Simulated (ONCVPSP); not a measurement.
# Before and after: ONCV potential for Np

Np (Z = 93), optimised norm-conserving Vanderbilt (ONCV), made with ONCVPSP 4.0.1 (BLYP, scalar-relativistic). Core [Xe] 4f14 5d10, reference 5f4 6s2 6p6 6d1 7s2. Waves: 6s+7s: rc 2.50 bohr, ncon 5, nbas 8, qcut 3.8 1/bohr, 2 projectors; 6p: rc 2.00 bohr, ncon 4, nbas 8, qcut 3.6 1/bohr, 2 projectors, debl 0.7 Ha; 6d: rc 2.90 bohr, ncon 3, nbas 6, qcut 3 1/bohr, 1 projector; 5f: rc 1.10 bohr, ncon 4, nbas 7, qcut 9.4 1/bohr, 2 projectors, debl 3.5 Ha. Local part: polynomial inside 0.80 bohr (lpopt 5, dvloc0 1 Ha). Core correction: Teter function, fcfact 3.25, rcfact 1.35.

In the p channel the program set the typed energies aside and used -0.873, 0.250 Ha.

All-electron outer shells of the reference configuration (BLYP, scalar-relativistic, ld1.x):

```json
{"shell": "5d", "level (eV)": "-104.37", "outermost node (bohr)": "0.42", "outermost maximum (bohr)": "0.78"}
{"shell": "6s", "level (eV)": "-49.76", "outermost node (bohr)": "0.76", "outermost maximum (bohr)": "1.32"}
{"shell": "6p", "level (eV)": "-23.77", "outermost node (bohr)": "0.87", "outermost maximum (bohr)": "1.58"}
{"shell": "7s", "level (eV)": "-4.17", "outermost node (bohr)": "1.71", "outermost maximum (bohr)": "3.38"}
{"shell": "5f", "level (eV)": "-4.03", "outermost node (bohr)": "0.43", "outermost maximum (bohr)": "1.02"}
{"shell": "6d", "level (eV)": "-2.11", "outermost node (bohr)": "1.05", "outermost maximum (bohr)": "2.38"}
```

Change: d: rc 3.76.

Cutoffs: the cutoffs (Ha) at which the residual kinetic energy of the hardest occupied pseudo-wave falls to 1 and 0.1 mHa per electron; they do not see the model core or the augmentation charge, which bear on the density cutoff. Errors are all-electron minus pseudo energies relative to the spin-unpolarised reference configuration.

Q: How do hardness, ghosts and transferability respond?

A: The potential gets neither clearly harder nor softer (141 Ha and 168 Ha → 141 Ha and 168 Ha); both files keep a bound ghost (d, p, s); of the 3 tests that both files solve, the error grows in 3 and shrinks in 0 by more than 15 % and 0.3 meV (median size 9.0 → 13.4 meV). More of the atom is replaced by a form fitted at one configuration, so other configurations suffer.

| quantity | base | changed |
| --- | --- | --- |
| cutoff, loose | 141 Ha | 141 Ha |
| cutoff, tight | 168 Ha | 168 Ha |
| loose cutoff by channel | s 12 Ha, p 40 Ha, d 4.5 Ha, f 141 Ha | s 12 Ha, p 40 Ha, d 3.7 Ha, f 141 Ha |
| bound ghosts | s, p, d | s, p, d |
| GHOST(+) flags under 300 eV | s at 16.9 eV | s at 16.9 eV |
| tests with a reliable result | 3 of 4 | 3 of 4 |
| error for 5f4 6s2 6p6 6d1 7s1, meV [ΔE 6.74 eV] | -4.6 | -6.1 |
| error for 5f4 6s2 6p6 6d1 7s0, meV [ΔE 19.06 eV] | -14 | -24 |
| error for 5f4 6s2 6p6 6d1 7s0 7p1, meV [ΔE 10.90 eV] | -9.0 | -13 |
| s: phases at 2.54 bohr within 0.05 rad from the reference energy up to (Ha; the scan ends near 5) | 0.5 | 0.5 |
| p: phases at 2.03 bohr within 0.05 rad from the reference energy up to (Ha; the scan ends near 5) | 2.8 | 2.8 |
| f: phases at 1.12 bohr within 0.05 rad from the reference energy up to (Ha; the scan ends near 5) | to the end of the scan | to the end of the scan |
| rms error of d²Exc/dni dnj with the model core, mHa | 2.11 | 2.12 |

 A true bound ghost makes a file unfit for plane-wave use even where its test errors are small: the radial tests pick states by their node count and pass the ghost by.

The phases are scanned on a grid, which can step over a narrow ghost, so a range of agreement may be shorter than given.

Cost: of two timed runs behind this, the shorter took 5 s of wall time and the longer 5.3 s, on one thread (processor not recorded).
